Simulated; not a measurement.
Reactions of CH$_{3}$FGaI, SMILES `F[CH2][GaH][I]`.

Gas-phase electronic energies from the program, PBE0-D4/def2-TZVP geometries. CCSD(T)/CBS is the MP2 limit (def2-TZVPP, def2-QZVPP) plus CCSD(T) − MP2 in def2-TZVPP, frozen cores. This one scheme is used for every species, atoms too. For atomizations the MP2-based limit and the directly extrapolated one differ by several kJ/mol either way, and by 10 to 25 for some Ge, Se and Sn compounds, so smaller differences from it don't rank the levels. Open shells (•) are unrestricted, without spin–orbit coupling. Spin–orbit coupling would lower the free atoms: a little for C, F; clearly for Ga; strongly for I. def2 core potentials past Kr. For Ga, I outer-core shells are correlated without core-valence functions, so the limit isn't a true one: a few kJ/mol of doubt a bond, and 10 to 20 or more in all where bonds break to atoms. Scalar relativity is left out up to krypton. Each species was taken in one conformer, which may not be the lowest.

Q: Order these by ΔE at CCSD(T)/CBS, lowest first. (Best estimate.)
A. `F[CH2][GaH][I]` + `F[SiH](F)Cl` → `F[CH2][GaH][F]` + `F[SiH](Cl)I`
B. `F[CH2][GaH][I]` + HI → `[I][GaH][I]` + `CF`
C. `F[CH2][GaH][I]` + NH₃ → `[NH2][GaH][CH2]F` + HI
D. `F[CH2][GaH][I]` → C• + F• + Ga• + 3 H• + I•
E. `F[CH2][GaH][I]` + `C1CO1` → `[I][GaH][CH]1CO1` + `CF`
F. `F[CH2][GaH][I]` + H–F → `F[CH2][GaH][F]` + HI
G. `F[CH2][GaH][I]` → `[CH2]` (triplet) + `[F][GaH][I]`
H. `F[CH2][GaH][I]` + `OC(Cl)[SiH2]Cl` → `F[CH2][GaH][SiH2]Cl` + `OC(Cl)I`

A: B (-38.3 kcal/mol), E (-3.3 kcal/mol), F (+12.4 kcal/mol), C (+22.6 kcal/mol), A (+28.4 kcal/mol), H (+40.5 kcal/mol), G (+64.7 kcal/mol), D (+505.7 kcal/mol).

Largest T1 diagnostic: 0.013, for Ga•.

Wall times of runs on species here (2 to 10 atoms): PBE0-D4/def2-TZVPP single point (17 runs), 0.15 to 4.4 s each; MP2/def2-QZVPP single point (12 runs), 7 to 28 s each; PBE0-D4/def2-TZVP relaxation (17 runs), 0.76 s to 1.8 min each; PBE0-D4/def2-TZVP vibrational analysis (16 runs), 1.2 s to 4.7 min each. They ran on 2 to 4 threads of various AMD EPYC and Arm Neoverse processors (where recorded). Some hosts were shared with other jobs. The program was a development build.
